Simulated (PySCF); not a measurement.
**Peak assignment**

Bonds (- single, = double, # triple, : aromatic): C1-N2, N2-C3, C3-C4, C4-C5, C5-C6, C6:C7, C7:C8, C8:C9, C9:C10, C10:C11, C11-N2, C11:C6. C1 carries H12, H13, H14; C3 carries H15, H16; C4 carries H17, H18; C5 carries H19, H20; C7 carries H21; C8 carries H22; C9 carries H23; C10 carries H24.

Single conformer, gas phase, equivalent nuclei averaged, no relativistic terms. Shieldings: GIAO PBE0/pcSseg-1; J: B3LYP/pcJ-1 (without the spin–dipole term); geometry from PBE0-D3(BJ)/def2-SVP; PySCF.

Shifts are taken against calculated references (same method and geometry level): 13C (σref 184.41), 1H (σref 31.27) against TMS.

Task: Assign these signals to the numbered atoms. 13C{1H} NMR (computed): δ 148.9, 134.5, 133.0, 123.8, 121.0, 113.8, 52.7, 39.2, 30.3, 24.4.

Result: 
148.9 → C11, aromatic carbon bearing nitrogen: an ipso carbon deshielded by its heteroatom
134.5 → C7, aromatic CH: the aromatic region
133.0 → C9, aromatic CH
123.8 → C6, substituted aromatic carbon
121.0 → C8, aromatic CH
113.8 → C10, aromatic CH: resonance donation from the substituent shields this position
52.7 → C3, sp3 CH2 bonded to N: deshielded by the electronegative neighbour
39.2 → C1, methyl carbon bonded to N: pulled downfield by the heteroatom
30.3 → C5, sp3 CH2 on an aromatic ring: saturated and bonded to C and H only
24.4 → C4, sp3 CH2 in a ring: a saturated carbon with 2 carbon neighbours and no heteroatom attached

C7 and C9 lie closer than the usual error of such a calculation, so a measured spectrum could show them in the other order.

Task: Assign these signals to the numbered atoms. 1H NMR (400 MHz, computed): δ 7.13 (ddq, J = 9.1, 8.1, 1.1 Hz, 1H), 7.01 (dq, J = 8.2, 1.3 Hz, 1H), 6.73 (t, J = 8.2 Hz, 1H), 6.35 (d, J = 9.1 Hz, 1H), 3.03 (m, 2H), 2.76 (s, 3H), 2.69 (m, 2H), 1.81 (m, 2H).

Result: 
7.13 → H23, hydrogen on an aromatic CH: aromatic region
7.01 → H21, hydrogen on an aromatic CH
6.73 → H22, hydrogen on an aromatic CH
6.35 → H24, hydrogen on an aromatic CH
3.03 → H15/H16, hydrogen on an sp3 CH2 bonded to N: its carbon carries N, hence the downfield position
2.76 → H12/H13/H14, hydrogen on a methyl carbon bonded to N: its carbon carries N, which withdraws density
2.69 → H19/H20, hydrogen on an sp3 CH2 on an aromatic ring: benzylic-type position, deshielded by the ring
1.81 → H17/H18, hydrogen on an sp3 CH2 in a ring

H12/H13/H14 and H19/H20 lie closer than the usual error of such a calculation, so a measured spectrum could show them in the other order.

Splittings below 1 Hz are ignored in the labels, and close J values are merged. Couplings among chemically equivalent protons are left out too, so labels in AA′BB′ or AA′XX′ sets are apparent multiplicities. Unscaled 3J(H,H) at this level run about 10 % above measured values. Shifts are as computed. Against solution values, carbons near 30 ppm lie about +2 ppm off and those near 130 ppm about +5 ppm. Of 1211 compounds with measured shifts, 218 miss one by over three times the rms of a fit or turn the order of signals round; such compounds aren't used in these exercises.

Wall-clock times with 24 atoms in the input: PBE0/pcSseg-1 NMR shielding, 77 s; B3LYP/pcJ-1 indirect spin-spin coupling, 3.7 min. They ran on 2 threads of AMD EPYC. This isn't a like-for-like benchmark. The hosts were shared with other jobs, which can slow a run.
